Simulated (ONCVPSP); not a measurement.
Cutoff test, Ra (Z = 88), ONCV

| Item | Value |
| --- | --- |
| Element | radium |
| Generator | ONCVPSP 4.0.1 |
| Type | optimised norm-conserving Vanderbilt (ONCV) |
| Functional | PBEsol |
| Relativity | fully relativistic |
| Frozen core | [Xe] 4f14 5d10 |
| Valence charge | 10 |
| Reference configuration | 6s2 6p6 6d0.5 7s1.5 |
| Partial waves | 6s+7s: rc 2.70 bohr, ncon 4, nbas 7, qcut 4.4 1/bohr, 2 projectors; 6p: rc 2.50 bohr, ncon 3, nbas 7, qcut 4.9 1/bohr, 1 projector; 6d: rc 4.00 bohr, ncon 4, nbas 7, qcut 2.5 1/bohr, 2 projectors, debl 1.5 Ha |
| Local potential | polynomial inside 2.40 bohr (lpopt 5, dvloc0 6 Ha) |
| Core correction | none |

Open shells are filled in proportion to 2j + 1.

Question: For each optimised wave give the share of its norm inside rc, the residual kinetic energy above qcut (Ha) and the cutoffs (Ha) for errors of 10, 1, 0.1 and 0.01 mHa per electron.

Answer:

```
               wave  norm inside rc  residual KE  10 mHa  1 mHa  0.1 mHa  0.01 mHa
                 6s           0.956      5.1e-06     4.8    6.7      8.2       9.6
                 7s           0.071      7.9e-06     3.1    6.3      8.1       9.7
           6p j=3/2           0.711      3.1e-06     4.9    8.0      9.8      11.5
           6p j=1/2           0.832      3.3e-06     3.1    7.2      9.5      11.4
           6d j=5/2           0.481      3.0e-04     1.9    2.7      4.9       9.9
d projector 2 j=5/2           0.254      1.1e-02     3.2    4.8     11.6      14.0
           6d j=3/2           0.539      5.1e-04     2.0    2.9      6.1      10.5
d projector 2 j=3/2           0.256      1.6e-02     3.4    6.6     12.7      14.6
```

The occupied waves need 8.0 Ha and 9.8 Ha for 1 and 0.1 mHa. 1 of 4 tests not solved or not reliable.

Time and hardware: the ONCVPSP run behind this took 7.3 s on one thread (processor not recorded).
